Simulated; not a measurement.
Two members of one family (AlCl3 adduct), computed with an electronic-structure code in the gas phase. Binding counts from free atoms in the multiplicity of their measured ground term, without zero-point energy. A dash marks a value that wasn't run or was left out as unsound. The structures are stationary points that may keep the symmetry of their start. Remarks come from the PBE and PBE0 runs and from stability tests at other levels; not every state was tested. HOMO above LUMO (over both spins in singlets and doublets, within one spin in higher multiplets; at PBE or PBE0), or a gap under 0.15 eV within one spin, warns that the state may not be the lowest or that an electron is smeared out.

First: Al(SMe2)Cl3 (singlet, charge 0, PBE-D4/def2-SVP geometry).

Cartesian coordinates in Å:
```
Al 1.3566 -1.3610 0.4314
S 0.4241 0.8580 0.2243
C -1.1482 0.6399 1.1206
C -0.1262 0.8149 -1.5127
H -1.6554 -0.2784 0.7666
H -1.7782 1.5378 0.9767
H -0.8777 0.5299 2.1874
H -0.7018 -0.1119 -1.6993
H -0.7249 1.7196 -1.7295
H 0.7955 0.8114 -2.1235
Cl 1.7259 -1.4162 2.5258
Cl 2.9977 -1.1926 -0.9119
Cl -0.2874 -2.5515 -0.2557
```

```tsv
level	HOMO (eV)	LUMO (eV)	gap (eV)	vertical IE (eV)	vertical triplet (eV)	binding per atom (eV)
PBE-D4/def2-SVP	-6.95	-1.07	5.88	–	–	3.76
PBE-D4/def2-TZVP	-7.16	-1.44	5.73	9.67	5.70	3.74
B3LYP-D4/def2-TZVP	-8.27	-0.69	7.58	10.19	–	3.66
PBE0-D4/def2-SVP	-8.42	-0.09	8.32	–	–	3.72
PBE0-D4/def2-TZVP	-8.56	-0.45	8.11	10.27	6.03	3.70
```

Remarks: gap within one spin near zero at PBE or PBE0 (+1 doublet).

Second: Al(PMe2H)Cl3 (singlet, charge 0, PBE-D4/def2-SVP geometry).

```xyz
14

Al   -0.427    1.747    1.227
P     0.127    0.174   -0.530
C     1.609   -0.816   -0.101
C    -1.252   -0.994   -0.829
H     0.425    0.694   -1.827
H     2.466   -0.125    0.014
H     1.837   -1.587   -0.862
H     1.414   -1.291    0.881
H    -1.492   -1.477    0.139
H    -2.137   -0.409   -1.149
H    -1.002   -1.758   -1.589
Cl   -0.687    0.238    2.737
Cl   -2.211    2.661    0.500
Cl    1.330    2.943    1.389
```

Task: Estimate the same table for the second.

Result: 
```
             level  HOMO (eV)  LUMO (eV)  gap (eV)  vertical IE (eV)  vertical triplet (eV)  binding per atom (eV)
   PBE-D4/def2-SVP      -6.80      -0.89      5.91                 –                      –                   3.70
  PBE-D4/def2-TZVP      -7.03      -1.21      5.83              9.49                   5.66                   3.69
B3LYP-D4/def2-TZVP      -8.08      -0.56      7.52                 –                      –                   3.63
  PBE0-D4/def2-SVP      -8.24      -0.06      8.18                 –                      –                   3.67
 PBE0-D4/def2-TZVP      -8.31      -0.35      7.95             10.00                   6.05                   3.66
```

Remarks: gap within one spin near zero at PBE or PBE0 (+1 doublet).

Wall-clock times with 13 to 14 atoms in the input: PBE-D4/def2-SVP single point (2 runs), 1.9 to 2.9 s each on 2 to 4 threads; PBE0-D4/def2-SVP single point (2 runs), 2.9 to 4.5 s each on 2 to 4 threads; B3LYP-D4/def2-TZVP single point (3 runs), 6 to 11 s each on 2 to 4 threads, plus one NVIDIA H100 GPU for 2 of the runs; PBE-D4/def2-TZVP single point (6 runs), 3.1 to 26 s each on 2 to 4 threads, plus one NVIDIA H100 GPU for 3 of the runs; PBE-D4/def2-SVP relaxation (2 runs), 13 to 14 s each on 2 to 4 threads; PBE0-D4/def2-TZVP single point (5 runs), 3.8 s to 2.2 min each on 2 to 4 threads, plus one NVIDIA H100 GPU for 2 of the runs. They ran on 2 to 4 threads of AMD EPYC 7R13 or Intel Xeon at 2.7 GHz, plus one NVIDIA H100 GPU for 7 of the runs. This isn't a like-for-like benchmark. The hosts and some GPUs were shared, and the program was a development build.
